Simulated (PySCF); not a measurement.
PySCF input for C₄H₄BNO, SMILES C#C[C@@H]1N=CB1O, M06-2X/def2-TZVP. Geometry: PBE0-D3(BJ)/def2-SVP. The structure was generated by enumeration; whether it is a known compound was not checked. The values are those of a single conformer.

```python
import numpy as np
from pyscf import gto, scf, dft, lo
from pyscf.data import radii
from pyscf.prop.polarizability import rks as pol

mol = gto.M(
    atom='''
    C     2.62064059   -0.41107961   -0.42736483
    C     1.49285535   -0.51933561    0.00500715
    C     0.14039304   -0.57160813    0.51784303
    N    -0.88454240   -1.27061021   -0.35077474
    C    -1.79730771   -0.35404585   -0.34032022
    B    -0.83165222    0.68894382    0.29125504
    O    -0.69225600    2.01641949    0.25387266
    H     3.62153624   -0.33975009   -0.81099208
    H     0.12123200   -1.02477945    1.52227380
    H    -2.77130223   -0.49238332   -0.82622836
    H     0.17715230    2.31152448    0.55212269
    ''',
    basis='def2-TZVP',
    charge=0,
    spin=0,
    max_memory=1600,
    verbose=4,
)
mf = dft.RKS(mol, xc='m06-2x').density_fit(auxbasis='def2-universal-jkfit')
mf.grids.level = 4
mf.conv_tol = 1e-10
mf.max_cycle = 100
mf.kernel()
mf.analyze()

dm = mf.make_rdm1()
dma, dmb = (dm[0], dm[1]) if dm.ndim == 3 else (dm / 2, dm / 2)
S, Zs, sl = mol.intor('int1e_ovlp'), mol.atom_charges(), mol.aoslice_by_atom()[:, 2:]
def atom_sum(d, blocks=sl):
    return np.array([d[p0:p1].sum() for p0, p1 in blocks])
pop = {'Mulliken': (atom_sum(np.diag(dma @ S)), atom_sum(np.diag(dmb @ S)))}
for name, c in (('lowdin', lo.orth_ao(mol, 'lowdin', pre_orth_ao=None)), ('meta_lowdin', lo.orth_ao(mol, 'meta_lowdin'))):
    c = S @ c
    pop[name] = (atom_sum(np.diag(c.T @ dma @ c)), atom_sum(np.diag(c.T @ dmb @ c)))
orbo = mf.mo_coeff[:, mf.mo_occ > 0]
c = S @ lo.vec_lowdin(lo.iao.iao(mol, orbo), S)
ref = lo.iao.reference_mol(mol).aoslice_by_atom()[:, 2:]
pop['IAO'] = (atom_sum(np.diag(c.T @ dma @ c), ref), atom_sum(np.diag(c.T @ dmb @ c), ref))
for name, (a, b) in pop.items():
    print(name, 'charges', (Zs - a - b).round(4), 'spin', (a - b).round(4))
PS, RS = (dma + dmb) @ S, (dma - dmb) @ S
mayer = np.array([[(PS[a:b, c:d] * PS[c:d, a:b].T + RS[a:b, c:d] * RS[c:d, a:b].T).sum() for c, d in sl] for a, b in sl])
c = S @ lo.orth_ao(mol, 'lowdin', pre_orth_ao=None)
wa, wb = c.T @ dma @ c, c.T @ dmb @ c
wiberg = np.array([[2 * (wa[a:b, e:f]**2 + wb[a:b, e:f]**2).sum() for e, f in sl] for a, b in sl])
for i in range(mol.natm):
    for j in range(i):
        if max(mayer[i, j], wiberg[i, j]) > 0.1:
            print(f'bond order {mol.atom_symbol(j)}{j + 1}-{mol.atom_symbol(i)}{i + 1}: Mayer {mayer[i, j]:.3f}, Wiberg (Lowdin) {wiberg[i, j]:.3f}')
# multipoles about the centre of nuclear charge
Zn = np.array([gto.charge(mol.atom_pure_symbol(i)) for i in range(mol.natm)])
O = Zn @ mol.atom_coords() / Zn.sum()
R = mol.atom_coords() - O
with mol.with_common_orig(O):
    r, rr = mol.intor('int1e_r'), mol.intor('int1e_rr').reshape(3, 3, mol.nao, mol.nao)
dip = (Zs @ R - np.einsum('xij,ij->x', r, dma + dmb)) * 2.541746473
q2 = np.einsum('a,ax,ay->xy', Zs, R, R) - np.einsum('xyij,ij->xy', rr, dma + dmb)
quad = (1.5 * q2 - 0.5 * np.trace(q2) * np.eye(3)) * 1.3450342
print('dipole / D', dip.round(4), 'traceless quadrupole (Buckingham) / D A', quad.round(4))
# charges fitted to the electrostatic potential on shells of 1.4 to 2.0 van der Waals radii
rv = radii.VDW[Zn]
leb = dft.LebedevGrid.MakeAngularGrid(50)[:, :3]
pts = np.vstack([p for s in (1.4, 1.6, 1.8, 2.0) for i in range(mol.natm) for p in [mol.atom_coord(i) + s * rv[i] * leb]
                 for p in [p[(np.linalg.norm(p[:, None] - mol.atom_coords(), axis=2) >= s * rv - 1e-6).all(1)]]])
A = 1 / np.linalg.norm(pts[:, None] - mol.atom_coords(), axis=2)
V = A @ Zs - np.hstack([np.einsum('gij,ij->g', mol.intor('int1e_grids', grids=p), dma + dmb) for p in np.array_split(pts, 40)])
n = mol.natm
esp = np.linalg.solve(np.block([[A.T @ A, np.ones((n, 1))], [np.ones((1, n)), np.zeros((1, 1))]]), np.r_[A.T @ V, mol.charge])[:n]
print('ESP charges', esp.round(4))
p = pol.Polarizability(mf)
p.max_cycle_cphf = 60
try:
    alpha = p.polarizability()
except RuntimeError as err:
    print('polarisability failed:', err)
```

It prints:

```
[...]
MO #210 energy= 4.89781915326631   occ= 0
MO #211 energy= 4.91770874784998   occ= 0
MO #212 energy= 4.97450081817925   occ= 0
MO #213 energy= 5.02750573054801   occ= 0
MO #214 energy= 5.05922552723795   occ= 0
MO #215 energy= 5.08891323734466   occ= 0
MO #216 energy= 5.12276351866067   occ= 0
MO #217 energy= 5.23234655501646   occ= 0
MO #218 energy= 5.24366384495591   occ= 0
MO #219 energy= 5.26405211760064   occ= 0
MO #220 energy= 5.36175463777836   occ= 0
MO #221 energy= 5.40567234726161   occ= 0
MO #222 energy= 5.48026637949718   occ= 0
MO #223 energy= 5.50256526399758   occ= 0
MO #224 energy= 5.54346445780218   occ= 0
MO #225 energy= 5.65812714738383   occ= 0
MO #226 energy= 5.73452530986265   occ= 0
MO #227 energy= 5.7900022318434    occ= 0
MO #228 energy= 5.98138833329935   occ= 0
MO #229 energy= 6.23791883691398   occ= 0
MO #230 energy= 6.4175468859506    occ= 0
MO #231 energy= 6.64680137807385   occ= 0
MO #232 energy= 6.73300344977191   occ= 0
MO #233 energy= 6.8951384976703    occ= 0
MO #234 energy= 7.14515315001196   occ= 0
MO #235 energy= 15.7902486009564   occ= 0
MO #236 energy= 22.5868326117963   occ= 0
MO #237 energy= 22.6108714898696   occ= 0
MO #238 energy= 22.7999215404308   occ= 0
MO #239 energy= 23.6640489723362   occ= 0
MO #240 energy= 32.315401824319    occ= 0
MO #241 energy= 43.7201342259778   occ= 0
 ** Mulliken pop on meta-lowdin orthogonal AOs  **
 ** Mulliken pop  **
pop of  0 C 1s            1.99995
pop of  0 C 2s            1.00755
pop of  0 C 3s            0.00563
pop of  0 C 4s            0.00066
pop of  0 C 5s            0.00018
pop of  0 C 2px           1.12661
pop of  0 C 2py           1.03702
pop of  0 C 2pz           1.02234
pop of  0 C 3px           0.00439
pop of  0 C 3py           0.00170
pop of  0 C 3pz           0.00143
pop of  0 C 4px           0.00172
pop of  0 C 4py           0.00051
pop of  0 C 4pz           0.00061
pop of  0 C 3dxy          0.00046
pop of  0 C 3dyz          0.00008
pop of  0 C 3dz^2         0.00046
pop of  0 C 3dxz          0.00122
pop of  0 C 3dx2-y2       0.00168
pop of  0 C 4dxy          0.00022
pop of  0 C 4dyz          0.00004
pop of  0 C 4dz^2         0.00009
pop of  0 C 4dxz          0.00018
pop of  0 C 4dx2-y2       0.00011
pop of  0 C 4f-3          0.00026
pop of  0 C 4f-2          0.00011
pop of  0 C 4f-1          0.00000
pop of  0 C 4f+0          0.00061
pop of  0 C 4f+1          0.00030
pop of  0 C 4f+2          0.00124
pop of  0 C 4f+3          0.00135
pop of  1 C 1s            1.99994
pop of  1 C 2s            0.96107
pop of  1 C 3s            0.00572
pop of  1 C 4s            0.00071
pop of  1 C 5s            0.00023
pop of  1 C 2px           1.06604
pop of  1 C 2py           0.98372
pop of  1 C 2pz           1.00514
pop of  1 C 3px           0.00412
pop of  1 C 3py           0.00203
pop of  1 C 3pz           0.00252
pop of  1 C 4px           0.00109
pop of  1 C 4py           0.00039
pop of  1 C 4pz           0.00038
pop of  1 C 3dxy          0.00068
pop of  1 C 3dyz          0.00028
pop of  1 C 3dz^2         0.00049
pop of  1 C 3dxz          0.00117
pop of  1 C 3dx2-y2       0.00154
pop of  1 C 4dxy          0.00030
pop of  1 C 4dyz          0.00008
pop of  1 C 4dz^2         0.00015
pop of  1 C 4dxz          0.00029
pop of  1 C 4dx2-y2       0.00014
pop of  1 C 4f-3          0.00034
pop of  1 C 4f-2          0.00016
pop of  1 C 4f-1          0.00001
pop of  1 C 4f+0          0.00053
pop of  1 C 4f+1          0.00041
pop of  1 C 4f+2          0.00111
pop of  1 C 4f+3          0.00120
pop of  2 C 1s            1.99995
pop of  2 C 2s            0.98364
pop of  2 C 3s            0.00343
pop of  2 C 4s            0.00197
pop of  2 C 5s            0.00018
pop of  2 C 2px           0.95991
pop of  2 C 2py           1.12258
pop of  2 C 2pz           1.03879
pop of  2 C 3px           0.00371
pop of  2 C 3py           0.00190
pop of  2 C 3pz           0.00221
pop of  2 C 4px           0.00149
pop of  2 C 4py           0.00042
pop of  2 C 4pz           0.00091
pop of  2 C 3dxy          0.00124
pop of  2 C 3dyz          0.00122
pop of  2 C 3dz^2         0.00162
pop of  2 C 3dxz          0.00219
pop of  2 C 3dx2-y2       0.00171
pop of  2 C 4dxy          0.00033
pop of  2 C 4dyz          0.00029
pop of  2 C 4dz^2         0.00018
pop of  2 C 4dxz          0.00019
pop of  2 C 4dx2-y2       0.00032
pop of  2 C 4f-3          0.00018
pop of  2 C 4f-2          0.00006
pop of  2 C 4f-1          0.00046
pop of  2 C 4f+0          0.00042
pop of  2 C 4f+1          0.00017
pop of  2 C 4f+2          0.00036
pop of  2 C 4f+3          0.00044
pop of  3 N 1s            1.99996
pop of  3 N 2s            1.50497
pop of  3 N 3s            0.01013
pop of  3 N 4s            0.00040
pop of  3 N 5s            0.00004
pop of  3 N 2px           1.09929
pop of  3 N 2py           1.41597
pop of  3 N 2pz           1.12548
pop of  3 N 3px           0.00416
pop of  3 N 3py           0.00666
pop of  3 N 3pz           0.00348
pop of  3 N 4px           0.00013
pop of  3 N 4py           0.00034
pop of  3 N 4pz           0.00017
pop of  3 N 3dxy          0.00407
pop of  3 N 3dyz          0.00417
pop of  3 N 3dz^2         0.00235
pop of  3 N 3dxz          0.00146
pop of  3 N 3dx2-y2       0.00219
pop of  3 N 4dxy          0.00010
pop of  3 N 4dyz          0.00019
pop of  3 N 4dz^2         0.00021
pop of  3 N 4dxz          0.00014
pop of  3 N 4dx2-y2       0.00011
pop of  3 N 4f-3          0.00023
pop of  3 N 4f-2          0.00008
pop of  3 N 4f-1          0.00010
pop of  3 N 4f+0          0.00009
pop of  3 N 4f+1          0.00016
pop of  3 N 4f+2          0.00005
pop of  3 N 4f+3          0.00009
pop of  4 C 1s            1.99995
pop of  4 C 2s            1.04070
pop of  4 C 3s            0.00554
pop of  4 C 4s            0.00111
pop of  4 C 5s            0.00013
pop of  4 C 2px           1.03707
pop of  4 C 2py           1.02740
pop of  4 C 2pz           0.93812
pop of  4 C 3px           0.00333
pop of  4 C 3py           0.00735
pop of  4 C 3pz           0.00224
pop of  4 C 4px           0.00103
pop of  4 C 4py           0.00090
pop of  4 C 4pz           0.00027
pop of  4 C 3dxy          0.00208
pop of  4 C 3dyz          0.00132
pop of  4 C 3dz^2         0.00158
pop of  4 C 3dxz          0.00337
pop of  4 C 3dx2-y2       0.00323
pop of  4 C 4dxy          0.00018
pop of  4 C 4dyz          0.00016
pop of  4 C 4dz^2         0.00025
pop of  4 C 4dxz          0.00022
pop of  4 C 4dx2-y2       0.00032
pop of  4 C 4f-3          0.00013
pop of  4 C 4f-2          0.00019
pop of  4 C 4f-1          0.00015
pop of  4 C 4f+0          0.00057
pop of  4 C 4f+1          0.00044
pop of  4 C 4f+2          0.00058
pop of  4 C 4f+3          0.00063
pop of  5 B 1s            1.99976
pop of  5 B 2s            0.76642
pop of  5 B 3s            0.00717
pop of  5 B 4s            0.00046
pop of  5 B 5s            0.00117
pop of  5 B 2px           0.73791
pop of  5 B 2py           0.67141
pop of  5 B 2pz           0.44541
pop of  5 B 3px           0.00731
pop of  5 B 3py           0.01098
pop of  5 B 3pz           0.00349
pop of  5 B 4px           0.00043
pop of  5 B 4py           0.00251
pop of  5 B 4pz           0.00028
pop of  5 B 3dxy          0.00312
pop of  5 B 3dyz          0.00397
pop of  5 B 3dz^2         0.00161
pop of  5 B 3dxz          0.00087
pop of  5 B 3dx2-y2       0.00202
pop of  5 B 4dxy          0.00052
pop of  5 B 4dyz          0.00038
pop of  5 B 4dz^2         0.00024
pop of  5 B 4dxz          0.00030
pop of  5 B 4dx2-y2       0.00071
pop of  5 B 4f-3          0.00069
pop of  5 B 4f-2          0.00035
pop of  5 B 4f-1          0.00091
pop of  5 B 4f+0          0.00054
pop of  5 B 4f+1          0.00025
pop of  5 B 4f+2          0.00060
pop of  5 B 4f+3          0.00058
pop of  6 O 1s            1.99998
pop of  6 O 2s            1.55331
pop of  6 O 3s            0.00306
pop of  6 O 4s            0.00093
pop of  6 O 5s            0.00003
pop of  6 O 2px           1.55288
pop of  6 O 2py           1.61803
pop of  6 O 2pz           1.72327
pop of  6 O 3px           0.00435
pop of  6 O 3py           0.00394
pop of  6 O 3pz           0.00158
pop of  6 O 4px           0.00061
pop of  6 O 4py           0.00038
pop of  6 O 4pz           0.00050
pop of  6 O 3dxy          0.00125
pop of  6 O 3dyz          0.00130
pop of  6 O 3dz^2         0.00261
pop of  6 O 3dxz          0.00211
pop of  6 O 3dx2-y2       0.00438
pop of  6 O 4dxy          0.00009
pop of  6 O 4dyz          0.00007
pop of  6 O 4dz^2         0.00025
pop of  6 O 4dxz          0.00012
pop of  6 O 4dx2-y2       0.00021
pop of  6 O 4f-3          0.00049
pop of  6 O 4f-2          0.00009
pop of  6 O 4f-1          0.00021
pop of  6 O 4f+0          0.00020
pop of  6 O 4f+1          0.00013
pop of  6 O 4f+2          0.00009
pop of  6 O 4f+3          0.00015
pop of  7 H 1s            0.81524
pop of  7 H 2s            0.00710
pop of  7 H 3s            0.00391
pop of  7 H 2px           0.00095
pop of  7 H 2py           0.00008
pop of  7 H 2pz           0.00020
pop of  8 H 1s            0.84888
pop of  8 H 2s            0.00508
pop of  8 H 3s            0.00273
pop of  8 H 2px           0.00020
pop of  8 H 2py           0.00026
pop of  8 H 2pz           0.00060
pop of  9 H 1s            0.86197
pop of  9 H 2s            0.00605
pop of  9 H 3s            0.00301
pop of  9 H 2px           0.00080
pop of  9 H 2py           0.00010
pop of  9 H 2pz           0.00026
pop of  10 H 1s           0.61593
pop of  10 H 2s           0.00785
pop of  10 H 3s           0.00596
pop of  10 H 2px          0.00096
pop of  10 H 2py          0.00095
pop of  10 H 2pz          0.00134
 [note: PySCF takes these on meta-Lowdin orbitals]
 ** Mulliken atomic charges  **
charge of    0C =     -0.21870
charge of    1C =     -0.04196
charge of    2C =     -0.13248
charge of    3N =     -0.18695
charge of    4C =     -0.08050
charge of    5B =      0.32763
charge of    6O =     -0.47659
charge of    7H =      0.17251
charge of    8H =      0.14224
charge of    9H =      0.12781
charge of   10H =      0.36700
Dipole moment(X, Y, Z, Debye):  0.41620,  1.81330,  1.25935
Mulliken charges [-0.1366 -0.053  -0.2734 -0.1383 -0.0716  0.1911 -0.3693  0.2075  0.1562
  0.1418  0.3455] spin [0. 0. 0. 0. 0. 0. 0. 0. 0. 0. 0.]
lowdin charges [-0.0927 -0.0967 -0.1857  0.2156 -0.0974 -0.6442  0.2358  0.1304  0.1758
  0.1324  0.2265] spin [0. 0. 0. 0. 0. 0. 0. 0. 0. 0. 0.]
meta_lowdin charges [-0.2187 -0.042  -0.1325 -0.187  -0.0805  0.3276 -0.4766  0.1725  0.1422
  0.1278  0.367 ] spin [0. 0. 0. 0. 0. 0. 0. 0. 0. 0. 0.]
IAO charges [-0.2452 -0.0336 -0.1965 -0.2202 -0.1199  0.4071 -0.5094  0.2012  0.1731
  0.1576  0.3858] spin [0. 0. 0. 0. 0. 0. 0. 0. 0. 0. 0.]
bond order C1-C2: Mayer 2.994, Wiberg (Lowdin) 2.938
bond order C1-C3: Mayer 0.022, Wiberg (Lowdin) 0.274
bond order C2-C3: Mayer 1.076, Wiberg (Lowdin) 1.263
bond order C2-N4: Mayer -0.036, Wiberg (Lowdin) 0.117
bond order C3-N4: Mayer 0.903, Wiberg (Lowdin) 1.124
bond order C3-C5: Mayer 0.073, Wiberg (Lowdin) 0.382
bond order N4-C5: Mayer 1.769, Wiberg (Lowdin) 2.106
bond order C2-B6: Mayer -0.007, Wiberg (Lowdin) 0.181
bond order C3-B6: Mayer 0.962, Wiberg (Lowdin) 1.034
bond order N4-B6: Mayer 0.172, Wiberg (Lowdin) 0.536
bond order C5-B6: Mayer 1.059, Wiberg (Lowdin) 1.188
bond order B6-O7: Mayer 1.436, Wiberg (Lowdin) 2.084
bond order C1-H8: Mayer 0.889, Wiberg (Lowdin) 0.916
bond order C2-H8: Mayer 0.065, Wiberg (Lowdin) 0.123
bond order C3-H9: Mayer 0.944, Wiberg (Lowdin) 0.774
bond order C5-H10: Mayer 0.943, Wiberg (Lowdin) 0.871
bond order B6-H11: Mayer 0.026, Wiberg (Lowdin) 0.156
bond order O7-H11: Mayer 0.854, Wiberg (Lowdin) 0.922
dipole / D [0.4162 1.8133 1.2594] traceless quadrupole (Buckingham) / D A [[ 7.5032  4.2284 -1.4272]
 [ 4.2284 -7.1967 -0.4522]
 [-1.4272 -0.4522 -0.3065]]
ESP charges [-0.5373  0.1035  0.0678 -0.4065  0.1941  0.2027 -0.5283  0.3368  0.0877
  0.0678  0.4118]
Isotropic polarizability 64.523996754
Polarizability anisotropy 36.8904714735
 [note: both in bohr^3; PySCF forms this anisotropy from the diagonal elements only, and the tensor is not diagonal in these axes, so the rotation-invariant anisotropy is slightly larger]
```

The calculation finished and met its thresholds.
